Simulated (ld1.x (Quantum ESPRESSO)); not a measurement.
## Scattering properties, ultrasoft potential for Np

| Quantity | Value |
| --- | --- |
| Element | neptunium |
| Generator | ld1.x (Quantum ESPRESSO) 7.5 |
| Type | ultrasoft |
| Functional | PBE |
| Relativity | scalar-relativistic |
| Frozen core | [Xe] 4f14 5d10 |
| Valence charge | 15 |
| Reference configuration | 5f4 6s2 6p6 6d1.5 7s1.5 7p0 |
| Partial waves | 6s (bound): rcut 2.05, rcutus 2.25 bohr; 7s (bound): rcut 2.05, rcutus 2.25 bohr; 6p (bound): rcut 2.30, rcutus 3.10 bohr; 7p (bound, empty): rcut 2.30, rcutus 3.10 bohr; 6d (bound): rcut 3.55, rcutus 4.80 bohr; 6d channel at 3.75 Ry: rcut 3.55, rcutus 4.80 bohr; 5f (bound): rcut 0.95, rcutus 1.10 bohr; 5f channel at 1.75 Ry: rcut 0.95, rcutus 1.10 bohr |
| Local potential | all-electron potential smoothed inside 1.00 bohr (lloc = -2) |
| Core correction | none |
| Augmentation charge | built from norm-conserving waves at rcut, not smoothed further |

The phase is arctan(r·u′/u) with u = r·R(r), unwrapped; energies in Ry, scanned from -6 to 5 Ry. A pole is an energy at which the radial function vanishes at the test radius. The pseudo phase is shifted by a multiple of π to meet the all-electron one at the reference energy, and phase errors are pseudo minus all-electron; the curves can meet again beyond the range given. Levels narrower than the energy grid can be missing from the lists of poles.

Question: For each channel, where are the poles, and over which energies does the pseudopotential scatter like the atom?

Answer:

```tsv
channel	radius (bohr)	reference energy (Ry)	poles, all-electron	poles, pseudo	unbroken range about the reference energy with phases within 0.05 rad	phase error 1 Ry above the reference energy (rad)
s	5.20	-0.30	-3.63, -0.08, 1.95	0.06, 2.33	not even at the reference energy	+0.492
p	5.20	-0.08	-1.73, 0.48, 2.76	-1.81, 0.83, 4.22	not even at the reference energy	+0.142
d	5.20	-0.15	-0.05, 1.47, 4.05	-5.85, -0.08, 2.04, 4.08	not even at the reference energy	+2.298
f	5.20	-0.28	-0.28, 1.15, 3.11	-0.33, 1.13, 3.09	not even at the reference energy	-0.046
```

An occupied level of the Bessel-basis test differs from the generator's by 0.03 Ry, so cutoffs and ghosts were not judged. Its overlap operator is not positive definite. The potential misses its own reference levels by up to 2.7 eV, so it is not fit for use.

Phases in the s channel:

```tsv
E (Ry)	all-electron	pseudo
-6.00	1.490	-1.651
-5.74	1.488	-1.653
-5.48	1.486	-1.655
-5.22	1.484	-1.658
-4.96	1.482	-1.660
-4.70	1.479	-1.663
-4.44	1.476	-1.666
-4.18	1.473	-1.669
-3.92	1.470	-1.672
-3.66	1.466	-1.676
-3.40	-1.680	-1.681
-3.14	-1.685	-1.686
-2.88	-1.691	-1.691
-2.62	-1.697	-1.698
-2.36	-1.705	-1.706
-2.10	-1.715	-1.716
-1.84	-1.727	-1.729
-1.58	-1.744	-1.745
-1.32	-1.766	-1.768
-1.06	-1.802	-1.805
-0.80	-1.874	-1.876
-0.54	-2.129	-2.097
-0.28	-4.330	-3.960
-0.02	-4.756	-4.658
0.24	-4.896	-4.803
0.50	-5.089	-4.916
0.76	-5.913	-5.123
1.02	-7.397	-6.115
1.28	-7.676	-7.429
1.54	-7.774	-7.673
1.80	-7.830	-7.764
2.06	-7.871	-7.816
2.32	-7.910	-7.852
2.58	-7.955	-7.884
2.84	-8.024	-7.916
3.10	-8.188	-7.955
3.36	-9.150	-8.015
3.62	-10.601	-8.145
3.88	-10.817	-8.714
4.14	-10.893	-10.443
4.40	-10.934	-10.771
4.66	-10.962	-10.867
4.92	-10.984	-10.914
```

Time and hardware: the run behind this took 4.9 s on one thread (processor not recorded).
